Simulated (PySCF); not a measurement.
Geometry (Å), atoms numbered from 1 in this order:
```xyz
21

Ti    0.1061    0.1311   -0.0082
S     0.0949   -0.1186    2.2558
C     0.3191   -1.9200    2.4482
H     0.9969   -2.3215    1.6846
H    -0.6512   -2.4303    2.3774
H     0.7511   -2.0958    3.4433
S     2.2439    0.0052   -0.7040
C     2.0957    0.3744   -2.4880
H     1.5986   -0.4566   -3.0064
H     3.1125    0.4959   -2.8858
H     1.5200    1.2967   -2.6431
S    -0.8988    1.9325   -0.9117
C    -0.0333    2.8165    0.4311
H    -0.7576    3.2337    1.1431
H     0.5908    3.6132    0.0050
H     0.6555    2.1625    1.0131
S    -0.8303   -1.6547   -0.9952
C    -2.5153   -1.3082   -0.3677
H    -2.5112   -0.5369    0.4187
H    -2.9232   -2.2363    0.0557
H    -3.1510   -0.9670   -1.1955
```

Geometry: PBE0-D3(BJ)/def2-SVP; GIAO absolute shieldings from PySCF 2.14, gas phase, non-relativistic, averaged over equivalent atoms.

At PBE0/pcSseg-1 (pcSseg-2 on Ti) (297 basis functions):
```csv
atoms,σ (ppm)
Ti1,-1681.7
S2/S7/S12/S17,-35.4
C3/C8/C13/C18,164.7
H4/H5/H6/H9/H10/H11/H14/H15/H16/H19/H20/H21,28.41
```

Task: Predict the values at B3LYP/pcSseg-1 (pcSseg-2 on Ti) on the same geometry.

Result: 
```
                                      atoms  σ at B3LYP/pcSseg-1 (pcSseg-2 on Ti)  change
                                        Ti1                               -1753.3   -71.6
                              S2/S7/S12/S17                                 -80.6   -45.2
                              C3/C8/C13/C18                                 158.5    -6.2
H4/H5/H6/H9/H10/H11/H14/H15/H16/H19/H20/H21                                 28.51   +0.10
```

The largest change is at Ti1 (Ti bonded to 4 S). Cost: 297 basis functions.

The averaged S atoms aren't alike in the static structure (σ from -97 to 20 ppm); the average presumes fast exchange among these sites.

Wall time of the runs with 21 atoms in the input: B3LYP/pcSseg-1 Ti:pcSseg-2 NMR shielding, 42 s; PBE0/pcSseg-1 Ti:pcSseg-2 NMR shielding, 60 s. They ran on 2 threads of Intel Xeon 6975P-C. The times give a sense of scale, and aren't a controlled comparison. The hosts were shared with other jobs.
